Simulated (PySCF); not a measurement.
## Electron correlation in Md(59+) (mendelevium, charge +59)

Starting occupation: [Kr] 4d6, 4d3/2 with m_j = -3/2, -1/2, +1/2, +3/2, 4d5/2 with m_j = +3/2, +5/2. Computed with PySCF 2.14 in an uncontracted even-tempered set (16 s from 10 bohr⁻², ratio 2.8; 14 p from 13 bohr⁻², ratio 2.8; 9 d from 13 bohr⁻², ratio 2.8; 3 f from 53 bohr⁻², ratio 3), with X2C-1e with screened-nucleus spin-orbit coupling, Gaussian nucleus. Frozen: [Ar] 3d10; 14 electrons correlated; the 88 highest virtual spinors left out.

MP2 pair energies summed by pair of shells (mhartree):

```tsv
pair	energy	share (%)
4d3/2-4p3/2	-62.08	20.5
4p3/2-4p3/2	-43.78	14.5
4d5/2-4p3/2	-37.20	12.3
4d3/2-4d3/2	-34.36	11.3
4d3/2-4d5/2	-30.48	10.1
4d3/2-4s1/2	-15.96	5.3
4p1/2-4p3/2	-15.90	5.3
4p3/2-4s1/2	-14.49	4.8
4d3/2-4p1/2	-14.33	4.7
4p1/2-4s1/2	-7.82	2.6
4d5/2-4p1/2	-7.42	2.5
4d5/2-4s1/2	-6.88	2.3
4p1/2-4p1/2	-4.85	1.6
4s1/2-4s1/2	-4.60	1.5
4d5/2-4d5/2	-2.64	0.9
```

Total MP2 correlation energy: -302.77 mhartree.

At this charge the one-electron X2C treatment keeps the bare 1/r₁₂, with no two-electron picture change or Breit term. The effect here is smaller than on the frozen 1s shell.

The PySCF run behind this took 1.8 s (wall time) on one thread of Arm Neoverse N1. The host was shared, so the time is rough. Work shared with other runs, such as the integrals, isn't counted.
